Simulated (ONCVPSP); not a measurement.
## Cutoff test, cobalt, ONCV

ONCVPSP 4.0.1 input, shortened (lines: element, Z, core and valence counts, functional; n l f; lmax; l rc ep ncon nbas qcut; lloc lpopt rc5 dvloc0; l nproj debl; icmod fcfact rcfact), PBE, scalar-relativistic:

```
  Co 27.00    3    5        4      upf
    1    0    2.00
    2    0    2.00
    2    1    6.00
    3    0    2.00
    3    1    6.00
    3    2    7.00
    4    0    1.75
    4    1    0.25
    2
    0    1.50    0.00    4    8    6.20
    1    1.25    0.00    4    8   12.00
    2    1.75    0.00    5    9    9.90
    4    5    0.95    0.00
    0    3    3.90
    1    2    2.90
    2    2    3.70
    0    0.00    0.00
```

Q: For each optimised wave give the share of its norm inside rc, the residual kinetic energy above qcut (Ha) and the cutoffs (Ha) for errors of 10, 1, 0.1 and 0.01 mHa per electron.

A:

```
         wave  norm inside rc  residual KE  10 mHa  1 mHa  0.1 mHa  0.01 mHa
           3s           0.980      7.1e-06    10.8   14.0     16.5      19.6
           4s           0.072      5.8e-05     7.7   10.8     14.4      80.7
s projector 3           0.100      6.4e-04     9.8   12.5     40.0      92.4
           3p           0.897      1.5e-08    30.4   39.6     47.8      55.1
           4p           0.013      9.8e-10    16.4   26.5     35.7      43.9
           3d           0.877      3.0e-06    32.7   38.5     43.0      47.3
d projector 2           0.148      4.5e-05    35.0   41.7     47.3      88.5
```

The occupied waves need 40 Ha and 48 Ha for 1 and 0.1 mHa. 1 of 4 tests not solved or not reliable.

The ONCVPSP run behind this needed 3.4 s of wall time on one thread (processor not recorded).
